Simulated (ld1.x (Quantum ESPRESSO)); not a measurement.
**What one change does to a pseudopotential (Th, TM)**

Th, norm-conserving Troullier–Martins (Kleinman–Bylander form), made with ld1.x (Quantum ESPRESSO) 7.5 (PBE, scalar-relativistic). Core [Xe] 4f14 5d10 6s2, reference 5f0 6p6 6d2 7s2 7p0. Waves: 6p (bound): rc 2.15 bohr; 6d (bound): rc 3.90 bohr; 5f (bound, empty): rc 2.00 bohr; 7s (bound): rc 3.70 bohr. Local part: the s channel. Core correction: a·sin(br)/r model core inside 1.70 bohr.

All-electron outer shells of the reference configuration (PBE, scalar-relativistic, ld1.x):

```json
{"shell": "5d", "level (eV)": "-90.90", "outermost node (bohr)": "0.44", "outermost maximum (bohr)": "0.83"}
{"shell": "6s", "level (eV)": "-45.89", "outermost node (bohr)": "0.81", "outermost maximum (bohr)": "1.42"}
{"shell": "6p", "level (eV)": "-23.33", "outermost node (bohr)": "0.93", "outermost maximum (bohr)": "1.67"}
{"shell": "7s", "level (eV)": "-4.41", "outermost node (bohr)": "1.82", "outermost maximum (bohr)": "3.53"}
{"shell": "5f", "level (eV)": "-3.80", "outermost node (bohr)": "0.46", "outermost maximum (bohr)": "1.15"}
{"shell": "6d", "level (eV)": "-3.08", "outermost node (bohr)": "1.13", "outermost maximum (bohr)": "2.43"}
{"shell": "7p", "level (eV)": "-1.25", "outermost node (bohr)": "2.27", "outermost maximum (bohr)": "4.89"}
```

Change: wave 7s (bound): rc 3.70 bohr becomes 7s (bound): rc 4.28 bohr.

Cutoffs: the cutoffs (Ry, on a coarse ladder) from which the occupation-weighted sum of valence levels, in a spherical-Bessel basis at the reference potential, stays within 10 and 1 mRy of its value at 400 Ry; they do not see the model core or the augmentation charge, which bear on the density cutoff. Errors are all-electron minus pseudo energies relative to the spin-unpolarised reference configuration.

**Question.** How do hardness, ghosts and transferability respond?

**Answer.** The potential gets neither clearly harder nor softer (35 Ry and 45 Ry → 35 Ry and 45 Ry); the number of tests that count goes from 7 to 6; of the 6 tests that both files solve, the error grows in 3 and shrinks in 2 by more than 15 % and 0.3 meV (median size 41.7 → 57.1 meV); neither file shows a bound ghost at the reference potential, the only one tested.

| quantity | base | changed |
| --- | --- | --- |
| cutoff, loose | 35 Ry | 35 Ry |
| cutoff, tight | 45 Ry | 45 Ry |
| bound ghosts | none | none |
| tests counted (converged, no solver errors) | 7 of 7 | 6 of 7 |
| error for 5f0 6p6 6d2 7s1 7p0, meV [ΔE 6.89 eV] | -6.5 | -5.2 |
| error for 5f0 6p6 6d2 7s0 7p0, meV [ΔE 19.07 eV] | -34 | -40 |
| error for 5f0 6p6 6d1 7s0 7p0, meV [ΔE 37.89 eV] | -29 | -69 |
| error for 5f1 6p6 6d1 7s2 7p0, meV [ΔE 0.18 eV] | -217 | -205 |
| error for 5f0 6p6 6d0 7s0 7p0, meV [ΔE 65.04 eV] | -49 | -141 |
| error for 5f0 6p6 6d3 7s0 7p0, meV [ΔE 7.80 eV] | -59 | -45 |

Base: The cutoffs count occupied waves only; the empty 5f level needs 70 Ry at the loose tolerance. Changed file: The cutoffs count occupied waves only; the empty 5f level needs 60 Ry at the loose tolerance. Tests not counted: 5f1 6p6 6d1 7s1 7p0 (solver errors, printed error -277 meV).

Time and hardware: two timed runs behind this took 1.8 s of wall time each, on one thread (processor not recorded).
